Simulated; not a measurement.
Reactions of `Cl[SiH2]O[SiH2]Cl`.

Isolated molecules relaxed with PBE0-D4/def2-TZVP; ΔE leaves out vibrations. CBS: MP2 limit from def2 TZ/QZ plus the TZ coupled-cluster correction, frozen cores. This one scheme is used for every species, atoms too. Double bonds are as drawn, so ΔE can hold a change between cis and trans. No spin–orbit coupling; open shells (•) take unrestricted orbitals. Spin–orbit coupling would lower the free atoms: a little for Cl, O, Si. Bonds to Br are less sure, by a few kJ/mol each and by 10 to 20 or more in all where they break to atoms, as the def2 sets lack core-valence functions. Scalar relativity is left out up to krypton. Each species was taken in one conformer, which may not be the lowest.

```csv
reaction,CCSD(T)/CBS(def2) (eV)
`Cl[SiH2]O[SiH2]Cl` + CH₄ → `C[SiH2]O[SiH2]Cl` + HCl,1.10
`Cl[SiH2]O[SiH2]Cl` → 2 Cl• + 4 H• + O• + 2 Si•,32.04
`Cl[SiH2]O[SiH2]Cl` + H₂O → `O[SiH2]O[SiH2]Cl` + HCl,-0.02
`Cl[SiH2]O[SiH2]Cl` + `C/C=N/C` → `C/C=N\[SiH2]Cl` + `CO[SiH2]Cl`,?
`Cl[SiH2]O[SiH2]Cl` + `[OH][Al]([F])[Br]` → `O[SiH2]O[SiH2]Cl` + `[F][Al]([Cl])[Br]`,-0.26
`Cl[SiH2]O[SiH2]Cl` → `O[SiH2][SiH](Cl)Cl`,1.44
`Cl[SiH2]O[SiH2]Cl` + `C=CN(C)[SiH3]` → `C=CN([SiH3])[SiH2]Cl` + `CO[SiH2]Cl`,?
`Cl[SiH2]O[SiH2]Cl` + `CS[SiH](Cl)Cl` → `Cl[SiH2]S[SiH](Cl)Cl` + `CO[SiH2]Cl`,1.05
`Cl[SiH2]O[SiH2]Cl` + H–F → `F[SiH2]O[SiH2]Cl` + HCl,?
```

**Question.** Fill in the missing values. (Best estimate.)

**Answer.** The calculation gave: `Cl[SiH2]O[SiH2]Cl` + `C/C=N/C` → `C/C=N\[SiH2]Cl` + `CO[SiH2]Cl`: +1.16 eV; `Cl[SiH2]O[SiH2]Cl` + `C=CN(C)[SiH3]` → `C=CN([SiH3])[SiH2]Cl` + `CO[SiH2]Cl`: +0.98 eV; `Cl[SiH2]O[SiH2]Cl` + H–F → `F[SiH2]O[SiH2]Cl` + HCl: -0.45 eV.

Largest T1 diagnostic: 0.012, for `C/C=N\[SiH2]Cl`.

Wall-clock times of runs on species here (2 to 14 atoms): PBE0-D4/def2-TZVP relaxation (18 runs), 0.65 s to 3.2 min each on 2 to 4 threads, plus one NVIDIA H100 GPU for 2 of the runs; PBE0-D4/def2-TZVP vibrational analysis (15 runs), 0.8 s to 8.4 min each on 2 to 4 threads. They ran on various AMD EPYC, Arm Neoverse and Intel Xeon processors (where recorded). Some hosts and some GPUs were shared, and the program was a development build.
